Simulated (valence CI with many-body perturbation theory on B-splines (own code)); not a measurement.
# Pa XXI: fill in the table

Level of theory: configuration interaction combined with many-body perturbation theory (CI+MBPT): three valence electrons over a frozen Dirac-Fock core [Xe] 4f14, a basis of 9 s, 9 p, 10 d, 8 f, 5 g, 3 h, 1 i functions for each j, with the one-electron correlation potential Σ1, the two-electron term Σ2, the three-electron term Σ3, Breit, model QED; selected CI, second order for the rest (own B-spline code, finite nucleus).

No measured spectrum was set against this ion. As an estimate, terms of the open shell hold to 2 to 4 % of their energy, and close levels can change places. Only levels of the ground parity were solved; by the run's estimate the other parity begins above the list, which can be wrong where configurations are misplaced.

```tsv
Level	E (cm⁻¹)
(5d3/2^3) J=3/2	0.0
(5d3/2^2 5d5/2) J=5/2 [a]	62866
(5d3/2^2 5d5/2) J=3/2	73380
(5d3/2^2 5d5/2) J=7/2	?
(5d3/2^2 5d5/2) J=9/2	?
(5d3/2^2 5d5/2) J=1/2	81919
(5d3/2^2 5d5/2) J=5/2 [b]	116540
(5d3/2 5d5/2^2) J=7/2 [a]	142030
(5d3/2 5d5/2^2) J=9/2	149330
(5d3/2 5d5/2^2) J=3/2 [a]	156780
(5d3/2 5d5/2^2) J=1/2	?
(5d3/2 5d5/2^2) J=5/2 [a]	165400
(5d3/2 5d5/2^2) J=11/2	?
(5d3/2 5d5/2^2) J=5/2 [b]	?
(5d3/2 5d5/2^2) J=7/2 [b]	180020
(5d3/2 5d5/2^2) J=3/2 [b]	209440
(5d5/2^3) J=9/2	227510
(5d5/2^3) J=3/2	?
(5d5/2^3) J=5/2	267870
```

Levels are named by their leading jj configuration (3d3/2^4 stands for four electrons in 3d with j = 3/2), which in mixed levels can hold well under half, so a name can repeat and another be missing. Letters in brackets count levels of one name in rising energy.

Question: The levels stand in rising order. What does the calculation give for the missing energies?

Answer: (5d3/2^2 5d5/2) J=7/2 79639; (5d3/2^2 5d5/2) J=9/2 81406; (5d3/2 5d5/2^2) J=1/2 161330; (5d3/2 5d5/2^2) J=11/2 165820; (5d3/2 5d5/2^2) J=5/2 [b] 177180; (5d5/2^3) J=3/2 250600.

Run time: the calculation behind this took 84 s of wall time on one thread of AMD EPYC 7B13 (Zen 3). The host was shared, so the time is rough.
